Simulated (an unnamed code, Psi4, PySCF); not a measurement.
C$_{2}$H$_{3}$ClGeO$_{2}$ (SMILES O=[C]1O[CH2][Ge@H]1[Cl]), singlet, at the geometry of the source list. Base run: R2SCAN/6-31G** in PySCF.

The PySCF input:
```python
from pyscf import gto, scf, dft

mol = gto.M(
    atom='''
O     2.45650000   -0.10350000    0.30480000
C     1.20150000   -0.14570000    0.40230000
O     0.23960000   -0.97260000    0.96450000
C    -0.60960000   -0.91660000   -0.16440000
Ge   -0.20970000    0.97430000   -0.20430000
Cl   -1.08080000    2.21300000    1.29260000
H    -0.27110000   -1.43210000   -1.06980000
H    -1.66810000   -1.16950000    0.09730000
H    -0.05810000    1.55270000   -1.62300000
''',
    basis='6-31g**',
    verbose=4,
)

mf = dft.RKS(mol)
mf.xc = 'r2scan'
mf.kernel()
```

The same geometry, method and basis name were run in the unnamed code and Psi4 and PySCF, at each program's defaults and at the settings that a row names. The base is PySCF at its defaults. Differences at the defaults can come from grids, fitting, cores and function types together. The rows with settings made alike still differ; the cause (another SCF solution, basis table, core potential or functional code) wasn't traced.

```json
[
 {"code and settings": "PySCF, defaults (exact integrals, its default grid, spherical functions)", "ΔE vs base (mEh)": "0.000", "basis functions": "121", "E (Eh)": "-2765.15998", "SCF cycles": "12", "dipole (D)": "3.33"},
 {"code and settings": "Psi4, defaults (density fitting with its default set, its default grid, Cartesian functions)", "ΔE vs base (mEh)": "-10.691", "basis functions": "129", "E (Eh)": "-2765.17067", "SCF cycles": "11", "dipole (D)": "3.32"},
 {"code and settings": "unnamed code, defaults (factorised integrals, its default grid, Cartesian functions)", "ΔE vs base (mEh)": "-9.549", "basis functions": "129", "E (Eh)": "-2765.16953", "SCF cycles": "-", "dipole (D)": "-"},
 {"code and settings": "PySCF, density fitting with def2-universal-jkfit", "ΔE vs base (mEh)": "-0.113", "basis functions": "121", "E (Eh)": "-2765.16009", "SCF cycles": "12", "dipole (D)": "3.33"},
 {"code and settings": "PySCF, fine grid", "ΔE vs base (mEh)": "0.003", "basis functions": "121", "E (Eh)": "-2765.15998", "SCF cycles": "12", "dipole (D)": "3.33"},
 {"code and settings": "Psi4, exact integrals, spherical functions, fine grid", "ΔE vs base (mEh)": "0.488", "basis functions": "121", "E (Eh)": "-2765.15949", "SCF cycles": "14", "dipole (D)": "3.33"},
 {"code and settings": "unnamed code, high accuracy, Cartesian functions as the basis file defines them", "ΔE vs base (mEh)": "-9.548", "basis functions": "129", "E (Eh)": "-2765.16953", "SCF cycles": "-", "dipole (D)": "-"}
]
```
